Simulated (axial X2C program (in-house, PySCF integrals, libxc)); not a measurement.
# What spin–orbit coupling does to NhH⁻

Calculated with an in-house relativistic program for diatomic molecules. Spin-free means the one-electron spin-free X2C Hamiltonian; two-component (2c) means X2C with spin–orbit coupling and atomic mean-field two-electron Coulomb and Gaunt terms, so the difference of the two also holds small scalar two-electron terms. Basis: Nh dyall-acv3z [15s17p12d9f1g], H dyall-av3z [7s3p2d] (cores contracted in-house); Gaussian nuclei, density fitting, unrestricted open shells. Masses: Nh 286 u (mass number), H 1.008 u.

Spin-free state: M_S = 1/2, Λ = 1 (beyond evenly filled blocks: π+α); fragments Nh + H-.

```csv
level,Re (Å),ωe (cm⁻¹),De (eV),μ (D)
PBE0,2.038,1127.3,1.893,-2.76
```

Dipoles are positive if H is the positive end and refer to the centre of mass.

Q: Within this multiplet, which Ω should lie lowest by the rule for regular and inverted multiplets?

A: The open π shell holds one electron, so the multiplet is regular: Ω = Λ − 1/2 = 1/2. The PBE0 2c search agrees.

Two-component determinant lowest at the distance of the search:

Ω = 1/2 (⟨Sz⟩ = -0.30, ⟨Lz⟩ = 0.80 at PBE0); fragments Nh- + H.

```csv
level,Re (Å),ωe (cm⁻¹),μ (D)
PBE0,1.919,953.4,-2.32
```

Q: From the two tables, how do the constants change at the PBE0 level (2c against spin-free)?

A: At the PBE0 level Re drops by 0.119 Å and ωe decreases by 173.9 cm⁻¹.

One determinant describes the state; a PBE0 search over occupations chose it and may have missed a lower one. De is counted from the lowest determinant-based energies of the atoms at the same level, without counterpoise correction. De is not given where an atomic determinant may have missed its ground term or J level, or where the truncated virtual space spoils (T). Density functionals use the spin component along the axis (collinear). The highest occupied level is positive at some bond lengths even in Hartree–Fock (under at least one Hamiltonian), so the basis set holds the extra electron there; where that holds at Re the anion is at best weakly bound and its constants depend on the basis. PBE0 can misorder states that lie within some tenths of an eV, so this need not be the ground state of the molecule. The nearest other spin-free determinant of the search, M_S = 1/2, Λ = 0, lies 0.30 eV up at the distance of the search. The functionals have no current-density term, which raises determinants with orbital currents, atoms included.

Of two timed runs behind this (inputs of 2 atoms), the shorter took 9.1 s of wall time and the longer 18 s, on one thread of Arm Neoverse V1. The hosts were shared with other jobs.
